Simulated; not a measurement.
`COc1ccc(-c2sc(-c3sc(-c4sc(-c5sc(-c6sc(-c7sc(-c8ccc(C(F)=C(F)F)cc8)c8c7OCCO8)c7c6OCCO7)c6c5OCCO6)c5c4OCCO5)c4c3OCCO4)c3c2OCCO3)cc1`. The state is a triplet with charge 0. Geometry r2SCAN-D4/def2-SVP, that of the neutral singlet.

```xyz
108

C    -9.328   -7.839   10.334
O    -8.037   -8.067   10.851
C    -7.002   -7.373   10.315
C    -5.731   -7.634   10.856
C    -4.607   -6.977   10.375
C    -4.705   -6.024    9.332
C    -3.533   -5.333    8.815
S    -3.623   -4.384    7.348
C    -1.933   -3.936    7.401
C    -1.347   -3.131    6.370
S    -1.885   -3.274    4.707
C    -0.762   -2.047    4.146
C    -0.692   -1.631    2.783
S     0.450   -0.423    2.215
C    -0.121   -0.545    0.557
C     0.427    0.234   -0.505
S    -0.145    0.111   -2.162
C     1.006    1.310   -2.734
C     1.075    1.726   -4.097
S     2.220    2.928   -4.663
C     1.617    2.853   -6.309
C     2.189    3.672   -7.337
S     2.767    5.285   -6.992
C     3.294    5.565   -8.638
C     3.942    6.809   -9.011
C     4.185    7.146  -10.364
C     4.811    8.336  -10.713
C     5.225    9.257   -9.726
C     5.886   10.518  -10.024
F     6.159   11.305   -8.961
C     6.282   11.021  -11.211
F     6.124   10.415  -12.372
F     6.878   12.186  -11.344
C     4.978    8.931   -8.376
C     4.356    7.739   -8.031
C     2.993    4.445   -9.409
C     2.387    3.381   -8.681
O     2.099    2.180   -9.244
C     2.051    2.251  -10.663
C     3.267    2.980  -11.194
O     3.285    4.330  -10.735
C     0.582    1.929   -6.398
C     0.292    1.293   -5.164
O    -0.690    0.360   -5.028
C    -1.612    0.385   -6.114
C    -0.873    0.471   -7.436
O    -0.135    1.685   -7.524
C     1.779    1.765   -1.670
C     1.458    1.169   -0.430
O     2.105    1.481    0.726
C     3.334    2.161    0.484
C     3.144    3.256   -0.549
O     2.758    2.699   -1.804
C    -1.148   -1.482    0.481
C    -1.463   -2.088    1.718
O    -2.434   -3.032    1.848
C    -2.819   -3.583    0.592
C    -3.020   -2.482   -0.433
O    -1.797   -1.792   -0.675
C    -0.005   -1.587    5.220
C    -0.337   -2.181    6.466
O     0.245   -1.795    7.630
C     1.465   -1.097    7.410
C     1.289   -0.032    6.344
O     0.951   -0.627    5.093
C    -1.337   -4.504    8.520
C    -2.238   -5.272    9.316
O    -1.829   -5.894   10.460
C    -0.573   -5.409   10.925
C     0.417   -5.333    9.781
O    -0.015   -4.388    8.810
C    -5.989   -5.775    8.805
C    -7.124   -6.434    9.278
H   -10.009   -8.493   10.895
H    -9.644   -6.788   10.470
H    -9.390   -8.093    9.260
H    -5.653   -8.371   11.659
H    -3.629   -7.203   10.803
H     3.869    6.459  -11.150
H     4.971    8.552  -11.770
H     5.287    9.627   -7.593
H     4.195    7.517   -6.971
H     2.023    1.215  -11.031
H     1.127    2.771  -10.982
H     4.189    2.464  -10.864
H     3.256    3.025  -12.293
H    -2.200   -0.542   -6.050
H    -2.291    1.252   -6.007
H    -0.187   -0.391   -7.541
H    -1.580    0.471   -8.279
H     4.096    1.441    0.132
H     3.655    2.582    1.447
H     4.083    3.802   -0.722
H     2.370    3.968   -0.205
H    -2.042   -4.287    0.239
H    -3.754   -4.136    0.763
H    -3.343   -2.898   -1.398
H    -3.785   -1.769   -0.073
H     2.255   -1.810    7.103
H     1.747   -0.643    8.371
H     2.224    0.525    6.184
H     0.494    0.675    6.646
H    -0.233   -6.111   11.700
H    -0.703   -4.406   11.377
H     1.403   -4.996   10.133
H     0.526   -6.332    9.315
H    -6.112   -5.037    8.006
H    -8.095   -6.203    8.835
```

Single mean-field runs in def2-SVP are fitted with def2-universal-jkfit. At PBE0-D4/def2-SVP a singlet of charge 0 lies 1.56 eV below the triplet at the same geometry.

Question: Estimate the α-spin orbital energies around the gap (eV) with PBE-D4/def2-SVP, PBE0-D4/def2-SVP.

Answer: 
| orbital | PBE-D4/def2-SVP | PBE0-D4/def2-SVP |
| --- | --- | --- |
| HOMO−5 | -4.97 | -6.21 |
| HOMO−4 | -4.89 | -6.08 |
| HOMO−3 | -4.57 | -5.65 |
| HOMO−2 | -4.19 | -5.13 |
| HOMO−1 | -3.77 | -4.67 |
| HOMO | -2.33 | -2.83 |
| LUMO | -1.93 | -1.56 |
| LUMO+1 | -1.57 | -1.12 |
| LUMO+2 | -1.14 | -0.58 |
| LUMO+3 | -0.89 | -0.04 |
| LUMO+4 | -0.75 | -0.03 |
| LUMO+5 | -0.65 | 0.01 |
| β HOMO | -4.07 | -4.84 |
| β LUMO | -3.53 | -3.28 |

Wall time of the runs with 108 atoms in the input: PBE-D4/def2-SVP single point, 14 s; PBE0-D4/def2-SVP single point, 38 s. They ran on one NVIDIA H100 GPU, with 11 threads of AMD EPYC 7R13. Launch command: `dft run in.yaml --threads 11 --pin off --events-out ev --progress --plain --max-ram 174080MiB --backend cuda --devices 0, --max-vram 75GiB`. Each time covers all that its run computed. The hosts were shared, so the times are rough. The program was a development build.
